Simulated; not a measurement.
Mt I, 109 electrons, occupied as [Rn] 5f14 6d5 7s2 7p2 (a chosen configuration; the ground configuration is not known). Calculated with a radial shooting solver on a logarithmic mesh with Libxc functionals: scalar-relativistic Kohn-Sham, LDA (Slater exchange, Perdew-Wang correlation), spin-unpolarised, spherical densities, point nucleus. Some entries of the table are withheld. Estimate them.

| orbital | occ. | eigenvalue (hartree) | r(max) (bohr) | <r^2> (bohr^2) |
|---|---|---|---|---|
| 1s | 2 | -6597.035 | 0.005611 | 0.0001531 |
| 2s | 2 | (1) | 0.03599 | 0.002238 |
| 2p | 6 | -1008.801 | 0.03307 | 0.002287 |
| 3s | 2 | -352.3388 | 0.1039 | 0.01454 |
| 3p | 6 | (2) | 0.1120 | 0.01722 |
| 3d | 10 | -214.5673 | 0.09255 | 0.01465 |
| 4s | 2 | -99.05109 | 0.2303 | 0.06518 |
| 4p | 6 | -71.69592 | 0.2566 | 0.08184 |
| 4d | 10 | -51.48209 | 0.2592 | 0.08824 |
| 4f | 14 | -32.26421 | 0.2188 | 0.08046 |
| 5s | 2 | -25.06457 | 0.4607 | 0.2541 |
| 5p | 6 | -16.03313 | 0.5265 | 0.3405 |
| 5d | 10 | -8.77545 | 0.5809 | 0.4429 |
| 6s | 2 | -4.45831 | 0.9273 | 1.099 |
| 6p | 6 | -2.14028 | 1.131 | 1.747 |
| 5f | 14 | -2.12541 | 0.6546 | 0.7023 |
| 7s | 2 | -0.46198 | 2.165 | 6.952 |
| 6d | 5 | (3) | 1.499 | 3.885 |
| 7p | 2 | -0.12113 | 3.169 | 17.41 |

Answer. 
(1) 2s eigenvalue (hartree): -1325.472
(2) 3p eigenvalue (hartree): -267.6829
(3) 6d eigenvalue (hartree): -0.43745

Cost: the run behind this needed 0.29 s (wall time) on one thread (processor not recorded).
